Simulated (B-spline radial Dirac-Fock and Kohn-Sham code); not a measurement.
## Relativistic shifts of the levels of Fr⁸⁺

System: the Fr⁸⁺ ion, configuration [Xe] 4f14 5d10 6s1.

Both columns are ΔSCF binding energies of the configuration average from a radial B-spline solver: non-relativistic Hartree-Fock with a point nucleus, and Dirac-Fock with a finite nucleus and the Coulomb interaction alone, averaged over the two j levels with weights 2j+1.

| shell | Hartree-Fock (eV) | Dirac-Fock (eV) | shift (eV) | shift (%) |
| --- | --- | --- | --- | --- |
| 1s | 90063.2 | 101843.1 | +11779.89 | +13.08 |
| 2s | 15618.4 | 18833.4 | +3215.03 | +20.58 |
| 2p | 15056.3 | 16154.6 | +1098.36 | +7.30 |
| 3s | 3964.4 | 4782.8 | +818.40 | +20.64 |
| 3p | 3693.6 | 4005.8 | +312.22 | +8.45 |
| 3d | 3193.3 | 3167.2 | -26.12 | -0.82 |
| 4s | 1055.2 | 1271.1 | +215.90 | +20.46 |
| 4p | 932.2 | 1010.1 | +77.96 | +8.36 |
| 4d | 705.2 | 695.7 | -9.53 | -1.35 |
| 4f | 391.9 | 364.6 | -27.28 | -6.96 |
| 5p | 250.6 | 265.1 | +14.48 | +5.78 |
| 5d | 168.1 | 164.4 | -3.72 | -2.22 |
| 6s | 109.0 | 120.6 | +11.65 | +10.69 |

Relativity binds 1s, 2s, 2p, 3s, 3p, 4s, 4p, 5p, 6s more strongly, among those listed most of all 3s in relative terms, and 3d, 4d, 4f, 5d more weakly, because the contracted s and p shells screen the nucleus better.

Values without a named source are computed, but for edge energies of neutral atoms, which are taken from tables.
